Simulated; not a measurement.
Species: Fr II. Configuration: [Rn].

All-electron calculation, scalar-relativistic Kohn-Sham, Slater X-alpha with alpha = 0.938, spin-polarised, spherical densities, point nucleus. Program: a radial shooting solver on a logarithmic mesh with Libxc functionals.

Energy parts (Ry):
part                    energy
total              -48807.6441
kinetic             56239.2142
electron-nucleus  -122382.2018
Hartree             18486.0004
exchange            -1150.6569

Orbitals (lengths in bohr, moments of r in powers of bohr; r(max) is where P^2 peaks):
orbital  occ.  eigenvalue (Ry)       <r^4>      <r>    r(max)   <1/r>
1s          2        -7477.666   2.605e-07  0.01477  0.008934   111.7
2s          2        -1372.896  0.00003651  0.06206   0.05241   26.31
2p          6        -1161.608  0.00003160  0.05704   0.04416   22.56
3s          2        -340.4325    0.001292   0.1599    0.1478   9.742
3p          6        -280.8147    0.001483   0.1629    0.1492   8.673
3d         10        -224.7703    0.001136   0.1477    0.1216   8.100
4s          2        -83.43453     0.02687   0.3484    0.3302   4.234
4p          6        -63.85693     0.03645   0.3729    0.3502   3.771
4d         10        -42.68074     0.04669   0.3882    0.3538   3.408
4f         14        -19.64188     0.06015   0.3918    0.3111   3.055
5s          2        -17.38511      0.5365   0.7424    0.6979   1.863
5p          6        -11.53940      0.8961   0.8373    0.7748   1.610
5d         10         -5.09622       2.135    1.013    0.8937   1.299
6s          2         -2.72742       15.86    1.717     1.549  0.7588
6p          6         -1.45643       41.03    2.148     1.880  0.5950

The highest occupied level is 6p at -19.816 eV. For comparison, the ionisation energy in NIST's Atomic Spectra Database is 22 eV (semi-empirical). In exact Kohn-Sham theory the highest level is minus the ionisation energy, but local and semilocal functionals leave it too shallow, through self-interaction and a potential that decays too fast; potentials with the right tail come closer. The density falls to 0.001 e/bohr^3 at r = 4.06 bohr. Summed over all electrons, <r^2> = 61.51 bohr^2, which gives a Langevin (diamagnetic) susceptibility term of -48.7 x 10^-6 cm^3/mol.

Beside tabulated values, note that scalar-relativistic runs lack spin-orbit coupling.

Timing: the calculation behind this took 0.39 s (wall time) on one thread (processor not recorded).
